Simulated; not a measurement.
Values are calculated unless marked as measured or tabulated.
The lithium ion Li2+, 1 electrons, occupied as 1s1.

Code: a radial shooting solver on a logarithmic mesh with Libxc functionals. Model: non-relativistic Kohn-Sham, r2SCAN, spin-polarised, spherical densities, point nucleus; open shells are filled with parallel spins first; meta-GGA in the generalised Kohn-Sham scheme.

Energy parts (Ry):
total: -9.00032
kinetic: 9.00032
electron-nucleus: -17.99998
Hartree: 1.87098
exchange-correlation: -1.87164

Orbitals (lengths in bohr, moments of r in powers of bohr; <r^-3> diverges for s and p1/2):
orbital  occ.  eigenvalue (Ry)     <r>  <1/r>  <r^-3>
1s up       1         -7.76243  0.5018  3.000       -

The highest occupied level is 1s up at -105.61 eV. Spin moment in Bohr magnetons: 1. The density falls to 0.001 e/bohr^3 at r = 1.52 bohr. The electron density at the nucleus is 8.661 e/bohr^3. Summed over all electrons, <r^2> = 0.3368 bohr^2, which gives a Langevin (diamagnetic) susceptibility term of -0.267 x 10^-6 cm^3/mol. The spin density at the nucleus is 8.661 e/bohr^3 (1s 8.661), a Fermi contact field of 454 T.

Run time: the calculation behind this took 0.04 s (wall time) on one thread (processor not recorded).
